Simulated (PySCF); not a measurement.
B(Cl)3(OH2) (BCl3H2O), SMILES ClB(Cl)Cl.O (of its parts, which are bonded in the computed structure), neutral, multiplicity 1.

Geometry optimised at ωB97X-D3(BJ)/def2-SVP. The structure was generated by enumeration; whether it is a known compound was not checked.

The numbers are results of TDA-PBE/def2-SVPD in PySCF, not measurements.

Vertical excitations. The molecule is in vacuum. State labels are in the subgroup Cs.

Problem. Estimate the UV-visible absorptions. (An estimate is asked for; the answer gives what the named calculation found.)

Solution. 
| state | symmetry | energy (eV) | λ (nm) | f | main pairs |
|---|---|---|---|---|---|
| S1 | A" | 5.37 | 231 | 0.000 | HOMO→LUMO 100 % |
| S2 | A' | 5.83 | 213 | 0.001 | HOMO−1→LUMO 99 % |
| S3 | A" | 6.03 | 206 | 0.003 | HOMO−2→LUMO 99 % |
| S4 | A' | 6.44 | 193 | 0.021 | HOMO−3→LUMO 100 % |
| S5 | A" | 6.48 | 191 | 0.005 | HOMO−4→LUMO 98 % |
| S6 | A' | 6.86 | 181 | 0.133 | HOMO−5→LUMO 95 % |
| S7 | A' | 6.96 | 178 | 0.003 | HOMO→LUMO+1 98 % |
| S8 | A" | 7.17 | 173 | 0.000 | HOMO→LUMO+2 99 % |
| S9 | A" | 7.40 | 168 | 0.001 | HOMO−1→LUMO+1 98 % |
| S10 | A' | 7.62 | 163 | 0.026 | HOMO−2→LUMO+1 59 %, HOMO−1→LUMO+2 34 % |
| T1 | A" | 5.33 | 232 | 0 | HOMO→LUMO 100 % |
| T2 | A' | 5.75 | 216 | 0 | HOMO−1→LUMO 100 % |
| T3 | A" | 5.92 | 209 | 0 | HOMO−2→LUMO 99 % |
| T4 | A" | 6.36 | 195 | 0 | HOMO−4→LUMO 99 % |
Triplets are in the Tamm–Dancoff approximation.
